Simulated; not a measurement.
Results of a calculation; reference values are marked as such.
The nobelium ion No2+ inside a hard spherical wall (all orbitals vanish at R), configuration held at [Rn] 5f14 and not refilled when levels cross. Level of theory: scalar-relativistic Kohn-Sham, r2SCAN, spin-polarised, spherical densities, finite nucleus; meta-GGA in the generalised Kohn-Sham scheme; Fermi nuclear charge, rms radius 5.9 fm (estimated from 0.836 A^(1/3) + 0.57 fm) (a radial shooting solver on a logarithmic mesh with Libxc functionals). Eigenvalues in eV for spin up, with the zero of energy where the potential of the charges vanishes at infinity; a dash marks a level that is unbound or too diffuse for the functional's potential to be trusted. A positive occupied level is held by the wall or, in an anion where self-interaction has pushed it up, behind a barrier. The pressure on the wall is -dE/dV.

| R (bohr) | E (hartree) | kinetic (hartree) | e(5d) | e(6s) | e(6p) | e(5f) | e(7s, empty) | e(6d, empty) | pressure (GPa) |
|---|---|---|---|---|---|---|---|---|---|
| free | -36545.3890 | 45165.752 | -164.48 | -80.192 | -41.536 | -20.958 | -15.145 | -12.292 | 0 |
| 7 | -36545.3889 | 45165.752 | -164.48 | -80.190 | -41.534 | -20.956 | -15.051 | -12.240 | 0.00344 |
| 5 | -36545.3856 | 45165.786 | -164.34 | -80.075 | -41.435 | -20.828 | -13.543 | -11.530 | 0.773 |
| 3.5 | -36545.2370 | 45166.976 | -161.90 | -78.127 | -39.507 | -18.575 | -1.985 | -6.191 | 75.8 |
| 2.5 | -36543.1380 | 45179.456 | -147.69 | -66.754 | -25.651 | -5.243 | 49.525 | 18.348 | 2340 |
| 2 | -36535.8326 | 45214.992 | -122.28 | -42.682 | 6.772 | 19.944 | 146.50 | 67.057 | 16800 |
| 1.5 | -36497.5341 | 45374.801 | -53.474 | 51.074 | 132.33 | 95.853 | 450.17 | 232.72 | 173000 |

Run times: 7 timed runs behind this took 0.28 to 0.37 s of wall time each (median 0.34 s), on one thread (processor not recorded).
